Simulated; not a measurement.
A made-up structure of CH6B2Si, closed shell:

```xyz
10
angstrom
B 0.4345 0.7180 -1.4407
C -0.6011 1.5610 -0.9336
B 0.0137 0.1470 -0.1863
Si 0.2606 -1.3222 1.1451
H -1.2347 2.4080 -1.0031
H -0.9351 0.9663 0.2241
H 1.1735 0.5564 -2.3069
H -0.0169 -2.6339 0.4998
H 1.6675 -1.3287 1.6291
H -0.6379 -1.1826 2.3230
```

It is relaxed with PBE-D4/def2-SVP and then PBE0-D4/def2-TZVP. Atoms count as bonded within 1.22 times the sum of their covalent radii (H–H: 0.88 Å). The end point is not checked to be a true minimum.

(1) Does its bonding change? (Judge from chemistry; the calculation decides.)

Results:

(1) Computed: Yes. Formed: C2–H6; broken: none.

Where it ends: The first stage lowers the energy by 0.86 eV in 9 steps. It ends as CH₆B₂Si ([SiH3][B]12[H][CH]1[BH]2):
B1  (0.522, 0.766, -1.626)
C2  (-0.520, 1.369, -0.825)
B3  (0.167, 0.043, -0.287)
Si4  (0.203, -1.295, 1.195)
H5  (-1.225, 2.194, -0.763)
H6  (-0.812, 0.843, 0.196)
H7  (1.092, 0.943, -2.644)
H8  (-0.111, -2.636, 0.635)
H9  (1.571, -1.328, 1.777)
H10  (-0.764, -1.009, 2.293)
(Å)

Labels in which every atom is bracketed show which atoms are joined, not bond orders.

For scale, one of the runs: PBE0-D4/def2-TZVP relaxation, 166 basis functions, launched by `dft run in.yaml --threads 2 --pin off --events-out ev --progress --plain --max-ram 4352MiB`. Hardware: 2 CPU threads of an AMD EPYC 9R45, shared host. Wall time about 12 s.
